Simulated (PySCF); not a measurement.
Bonding in Cu(IH)(OMe)

Species: Cu(IH)(OMe), C4H7CuN2O (singlet state).
Structure used (PBE0-D3(BJ)/def2-SVP), in Å, numbered top down from 1:
```
atom  x, y, z in Å
Cu1   -0.067   -0.257   -1.113
C2    -0.016   -0.375    0.754
N3     1.052   -0.260    1.579
C4     0.717   -0.384    2.909
C5    -0.627   -0.586    2.937
N6    -1.037   -0.575    1.622
H7     1.987   -0.103    1.225
H8     1.442   -0.319    3.715
H9    -1.306   -0.733    3.772
H10   -1.990   -0.698    1.307
O11   -0.127   -0.234   -2.905
C12   -0.036    0.853   -3.727
H13   -0.889    1.572   -3.645
H14   -0.018    0.549   -4.800
H15    0.883    1.475   -3.587
```

Bond orders from the PBE0/pcSseg-1 (pcSseg-2 on Cu) density (PySCF). Geometry: PBE0-D3(BJ)/def2-SVP; no solvent, vibrations or thermal averaging.

**Question.** Give the Mayer order of every bond, beside its length.

**Answer.** 
```tsv
bond	length (Å)	Mayer order
Cu1–C2	1.872	0.825
Cu1–O11	1.792	0.655
C2–N3	1.354	1.179
C2–N6	1.354	1.179
N3–C4	1.378	1.108
N3–H7	1.011	0.926
C4–C5	1.359	1.643
C4–H8	1.086	0.970
C5–N6	1.378	1.108
C5–H9	1.086	0.970
N6–H10	1.011	0.926
O11–C12	1.366	1.037
C12–H13	1.119	0.953
C12–H14	1.115	0.965
C12–H15	1.119	0.954
```

By pair of heavy elements: C–N: lowest N3–C4 and C5–N6 (1.108, 1.378 Å), highest C2–N3 and C2–N6 (1.179, 1.354 Å). Bonds named together lie within 0.004.

**Question.** Sum the orders of all bonds at each heavy atom with more than one neighbour.

**Answer.** Cu1 1.480, C2 3.183, N3 3.213, C4 3.721, C5 3.721, N6 3.213, O11 1.692, C12 3.909. Orders between atoms that aren't bonded are not in these sums.

For a closed shell the Mayer order of atoms A and B is Σ (PS)μν (PS)νμ over the basis functions μ on A and ν on B, with P the density and S the overlap matrix.

These values come from a run that also computed NMR shieldings. The run took 2.1 min wall (grids of density and orbitals included) on Intel Xeon at 2.50 GHz, one thread, shared host, and the process peaked at 1.2 GiB of memory.
